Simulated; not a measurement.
The numbers below are computed, except where a source is named.
Ra IV, configuration [Xe] 4f14 5d8 6s2 6p5 6d2 (not the ground configuration).

Code: a radial shooting solver on a logarithmic mesh with Libxc functionals. Model: Dirac Kohn-Sham, revPBE, spin-unpolarised, spherical densities, finite nucleus; open shells fill j = l - 1/2 first; Fermi nuclear charge, rms radius 5.7211 fm.

Energy parts (hartree):
part                       energy
total                 -25031.8332
kinetic                29954.9082
electron-nucleus      -63861.1511
Hartree                 9314.5672
exchange-correlation    -440.1575

Orbitals (lengths in bohr, moments of r in powers of bohr; r(90%) holds 90 % of the orbital's charge):
orbital,occ.,eigenvalue (hartree),r(90%),small-component weight
1s1/2,2,-3820.024,0.0269,1.15e-01
2s1/2,2,-702.7658,0.0953,2.68e-02
2p1/2,2,-677.1953,0.0829,2.70e-02
2p3/2,4,-564.1992,0.0957,2.32e-02
3s1/2,2,-175.5512,0.232,9.15e-03
3p1/2,2,-163.8372,0.224,9.10e-03
3p3/2,4,-138.1135,0.248,8.00e-03
3d3/2,4,-119.0879,0.223,7.89e-03
3d5/2,6,-113.7521,0.229,7.60e-03
4s1/2,2,-44.30249,0.493,3.25e-03
4p1/2,2,-39.07806,0.497,3.16e-03
4p3/2,4,-32.52668,0.547,2.73e-03
4d3/2,4,-24.07204,0.561,2.52e-03
4d5/2,6,-22.85414,0.576,2.42e-03
4f5/2,6,-11.78701,0.600,2.07e-03
4f7/2,8,-11.48373,0.609,2.03e-03
5s1/2,2,-10.43057,1.03,9.96e-04
5p1/2,2,-8.47096,1.09,9.09e-04
5p3/2,4,-7.00126,1.19,7.74e-04
5d3/2,4,-4.11441,1.39,6.00e-04
5d5/2,4,-3.89652,1.43,5.71e-04
6s1/2,2,-2.44243,2.23,2.56e-04
6p1/2,2,-1.86222,2.48,2.09e-04
6p3/2,3,-1.59011,2.74,1.73e-04
6d3/2,2,-0.87604,3.70,1.02e-04
6d5/2,0,-0.84718,3.80,9.68e-05

The highest occupied level is 6d3/2 at -23.838 eV. The electron density at the nucleus is 4.438e+06 e/bohr^3. Summed over all electrons, <r^2> = 59.44 bohr^2, which gives a Langevin (diamagnetic) susceptibility term of -47.1 x 10^-6 cm^3/mol. The density falls to 0.001 e/bohr^3 at r = 4.09 bohr.

Timing: the calculation behind this took 0.24 s on one thread (processor not recorded).
